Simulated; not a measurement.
Cu2(O2CCF3)4(NCMe)2 (C12H6Cu2F12N2O8). Charge 0, multiplicity 3. Geometry PBE-D4/def2-SVP, basis def2-SVP.

```xyz
42

Cu    0.719   -0.259   -1.183
N     0.933   -1.178   -3.146
C     0.069   -1.399   -3.904
C    -1.070   -1.633   -4.771
Cu   -0.038    0.910    1.070
N    -0.629    1.477    3.089
C    -0.787    0.752    3.993
C    -0.958   -0.230    5.047
O     0.293   -2.000   -0.252
C     0.125   -1.987    0.997
C    -0.038   -3.393    1.645
F    -0.240   -3.305    2.977
F    -1.095   -4.027    1.102
F     1.064   -4.132    1.434
O     0.066   -1.004    1.782
O    -1.267   -0.076   -1.631
C    -2.114    0.183   -0.734
C    -3.609    0.079   -1.153
F    -4.190    1.290   -1.092
F    -4.264   -0.757   -0.327
F    -3.740   -0.388   -2.413
O    -1.925    0.524    0.465
O     2.541   -0.257   -0.350
C     2.753    0.438    0.681
C     4.221    0.463    1.197
F     5.084    0.057    0.256
F     4.563    1.701    1.592
F     4.321   -0.368    2.259
O     1.936    1.093    1.385
O     0.997    1.626   -1.813
C     0.526    2.593   -1.152
C     0.680    3.980   -1.842
F    -0.014    4.931   -1.202
F     0.245    3.914   -3.115
F     1.982    4.328   -1.851
O    -0.026    2.592   -0.018
H    -1.169   -2.710   -5.009
H    -1.978   -1.291   -4.232
H    -0.969   -1.060   -5.714
H    -0.244   -0.047    5.873
H    -1.991   -0.201    5.447
H    -0.762   -1.231    4.610
```

| run | HOMO (eV) | LUMO (eV) |
| --- | --- | --- |
| A | -8.35 | -4.37 |
| B | -5.98 | -5.44 |
| C | -6.76 | -5.61 |
| D | -6.05 | -5.54 |
| E | -6.19 | -5.93 |
| F | -7.62 | -5.13 |

Single mean-field runs in def2-SVP are fitted with def2-universal-jkfit. The order of the spin states hangs on the level: the singlet lies 0.11 eV below the triplet at LDA (SPW92)/def2-SVP, but 1.54 eV above it at PBE0-D4/def2-SVP.

HOMO and LUMO are taken over both spins.

**Question.** The runs used LDA (SPW92), PBE, PBE0, r2SCAN, r2SCANh, revPBE. Estimate which is which.

**Answer.** A PBE0 (25 % exact exchange); B revPBE (0 % exact exchange); C r2SCAN (0 % exact exchange); D PBE (0 % exact exchange); E LDA (SPW92) (0 % exact exchange); F r2SCANh (10 % exact exchange). Exact exchange lowers occupied and raises empty levels; among semilocal functionals meta-GGAs tend to open the gap a little, and such runs are hard to tell apart. The gap grows from 0.26 eV (LDA (SPW92)) to 3.98 eV (PBE0).

Timing: 6 timed runs behind this (inputs of 42 atoms) took 8 to 19 s of wall time each (median 12 s), on one NVIDIA H100 GPU, with 2 threads of AMD EPYC 7R13. Of these: PBE-D4/def2-SVP single point, 12 s; PBE0-D4/def2-SVP single point, 14 s. Launch command: `dft run in.yaml --threads 2 --pin off --events-out ev --progress --plain --max-ram 32768MiB --backend cuda --devices 0, --max-vram 18GiB`. This isn't a like-for-like benchmark. The hosts and some GPUs were shared, and the program was a development build.
